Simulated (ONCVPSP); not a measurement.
PBE ONCV dataset for astatine (At), scalar-relativistic all-electron reference.

ONCVPSP 4.0.1 input, shortened (lines: element, Z, core and valence counts, functional; n l f; lmax; l rc ep ncon nbas qcut; lloc lpopt rc5 dvloc0; l nproj debl; icmod fcfact rcfact), PBE, scalar-relativistic:

```
  At 85.00   13    2        4      upf
    1    0    2.00
    2    0    2.00
    2    1    6.00
    3    0    2.00
    3    1    6.00
    3    2   10.00
    4    0    2.00
    4    1    6.00
    4    2   10.00
    4    3   14.00
    5    0    2.00
    5    1    6.00
    5    2   10.00
    6    0    2.00
    6    1    4.50
    2
    0    1.35    0.00    4    8    5.50
    1    2.10    0.00    3    7    3.60
    2    2.15    0.02    4    8    5.10
    4    2    1.25    0.00
    0    2    3.20
    1    2    2.80
    2    3    3.10
    3    3.50    1.20
```

All-electron outer shells of the reference configuration (PBE, scalar-relativistic, ld1.x):

| shell | level (eV) | outermost node (bohr) | outermost maximum (bohr) |
| --- | --- | --- | --- |
| 5p | -121.17 | 0.46 | 0.82 |
| 5d | -43.95 | 0.49 | 0.97 |
| 6s | -23.49 | 0.93 | 1.70 |
| 6p | -10.45 | 1.07 | 2.16 |

**Question.** Does the generator finish with these settings?

**Answer.** No. ONCVPSP 4.0.1 stopped with "optimize: ERROR ps0norm > uunorm, code will stop": the continuity conditions at rc already need more norm inside rc than the all-electron wave has, so norm conservation cannot be met. It happened in the s channel.

Cost: the ONCVPSP run behind this lasted 0.25 s of wall time on one thread (processor not recorded).
